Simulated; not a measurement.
Results of a calculation; reference values are marked as such.
Species: Te I. Configuration: [Kr] 4d9.5 5s2 5p4 5d0.5 (fractional occupations, a model configuration). Code: a radial shooting solver on a logarithmic mesh with Libxc functionals. Model: Dirac Kohn-Sham, exchange-only LDA, spin-unpolarised, spherical densities, point nucleus; open shells fill j = l - 1/2 first.

Normalised radial functions P(r) = r R(r) (large component), r in bohr:

r	4d3/2
0.005537	0.0004
0.007872	0.0010
0.0111	0.0025
0.01579	0.0064
0.02227	0.0154
0.03167	0.0368
0.04467	0.0813
0.06352	0.1694
0.09032	0.3144
0.1274	0.4910
0.1812	0.6065
0.2555	0.4812
0.3634	-0.0076
0.5167	-0.6868
0.7288	-1.0969
1.036	-0.9866
1.462	-0.5729
2.078	-0.2080
2.955	-0.0434
4.169	-0.0047
5.928	-0.0002
8.361	0.0000
11.89	0.0000
16.77	0.0000
23.85	0.0000
33.91	0.0000
47.83	0.0000

4d3/2: eigenvalue -47.273 eV, 1 radial node at r = 0.362 bohr, <r> = 0.957 bohr, 90 % of the charge inside 1.46 bohr.

Timing: the calculation behind this took 0.12 s (wall time) on one thread (processor not recorded).
